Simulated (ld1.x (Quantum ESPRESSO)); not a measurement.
## Scattering properties, RRKJ potential for boron

```json
{
 "Element": "B (Z = 5)",
 "Generator": "ld1.x (Quantum ESPRESSO) 7.5",
 "Type": "norm-conserving RRKJ (Kleinman–Bylander form)",
 "Functional": "PBE",
 "Relativity": "scalar-relativistic",
 "Frozen core": "[He]",
 "Valence charge": "3",
 "Reference configuration": "2s1.75 2p1.25",
 "Partial waves": "2p (bound): rc 3.75 bohr; 3d channel at 0.45 Ry: rc 4.10 bohr; 2s (bound): rc 0.95 bohr",
 "Local potential": "the s channel",
 "Core correction": "none"
}
```

The phase is arctan(r·u′/u) with u = r·R(r), unwrapped; energies in Ry, scanned from -3 to 5 Ry. A pole is an energy at which the radial function vanishes at the test radius. The pseudo phase is shifted by a multiple of π to meet the all-electron one at the reference energy, and phase errors are pseudo minus all-electron; the curves can meet again beyond the range given. Levels narrower than the energy grid can be missing from the lists of poles.

Question: For each channel, where are the poles, and over which energies does the pseudopotential scatter like the atom?

Answer:

| channel | radius (bohr) | reference energy (Ry) | poles, all-electron | poles, pseudo | unbroken range about the reference energy with phases within 0.05 rad | phase error 1 Ry above the reference energy (rad) |
| --- | --- | --- | --- | --- | --- | --- |
| s | 4.47 | -0.70 | -0.67, 1.19, 4.04 | -0.67, 1.18, 3.92 | below 2.2 | -0.011 |
| p | 4.47 | -0.27 | -0.20, 1.35, 3.93 | -0.20, 1.61 | below 0.2 | +0.183 |
| d | 4.47 | 0.45 | 1.01, 3.10 | 1.02, 3.03 | below 1.7 | +0.015 |

Phases in the s channel:

| E (Ry) | all-electron | pseudo |
| --- | --- | --- |
| -3.00 | 1.437 | 1.437 |
| -2.76 | 1.431 | 1.431 |
| -2.52 | 1.423 | 1.423 |
| -2.28 | 1.415 | 1.415 |
| -2.04 | 1.405 | 1.405 |
| -1.80 | 1.392 | 1.392 |
| -1.56 | 1.376 | 1.376 |
| -1.32 | 1.353 | 1.353 |
| -1.08 | 1.314 | 1.314 |
| -0.84 | 1.188 | 1.188 |
| -0.60 | -1.724 | -1.724 |
| -0.36 | -1.871 | -1.871 |
| -0.12 | -2.022 | -2.023 |
| 0.12 | -2.429 | -2.433 |
| 0.36 | -3.739 | -3.749 |
| 0.60 | -4.397 | -4.401 |
| 0.84 | -4.589 | -4.592 |
| 1.08 | -4.683 | -4.685 |
| 1.32 | -4.747 | -4.750 |
| 1.56 | -4.805 | -4.809 |
| 1.80 | -4.874 | -4.883 |
| 2.04 | -4.990 | -5.013 |
| 2.28 | -5.305 | -5.413 |
| 2.52 | -6.688 | -6.953 |
| 2.76 | -7.475 | -7.534 |
| 3.00 | -7.659 | -7.685 |
| 3.24 | -7.739 | -7.756 |
| 3.48 | -7.786 | -7.800 |
| 3.72 | -7.819 | -7.832 |
| 3.96 | -7.846 | -7.859 |
| 4.20 | -7.869 | -7.884 |
| 4.44 | -7.892 | -7.911 |
| 4.68 | -7.918 | -7.944 |
| 4.92 | -7.949 | -7.992 |

Run time: the calculation behind this needed 0.74 s (wall time) on one thread (processor not recorded).
